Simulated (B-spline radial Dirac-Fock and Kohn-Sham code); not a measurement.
# Diagram lines of At³⁴⁺

System: the At³⁴⁺ ion, configuration [Kr] 4d10 4f5.

Level of theory: Dirac-Fock energy differences between relaxed states, corrected for Breit and QED terms; a radial B-spline solver. A line energy is the difference of two single-hole energies; the list is a selection of electric-dipole transitions between resolved j subshells. No correlation.

| line | energy (keV) | wavelength (Å) |
| --- | --- | --- |
| Kβ2' | 95.110 | 0.13036 |
| Kβ2'' | 94.943 | 0.13059 |
| Kβ1 | 92.326 | 0.13429 |
| Kβ3 | 91.736 | 0.13515 |
| Kα1 | 81.515 | 0.15210 |
| Kα2 | 78.945 | 0.15705 |
| Lγ3 | 16.876 | 0.73469 |
| Lγ2 | 16.709 | 0.74203 |
| Lγ1 | 16.395 | 0.75625 |
| Lγ5 | 15.857 | 0.78190 |
| Lβ3 | 14.092 | 0.87980 |
| Lβ1 | 13.889 | 0.89269 |

Values without a named source are computed, but for edge energies of neutral atoms, which are taken from tables.
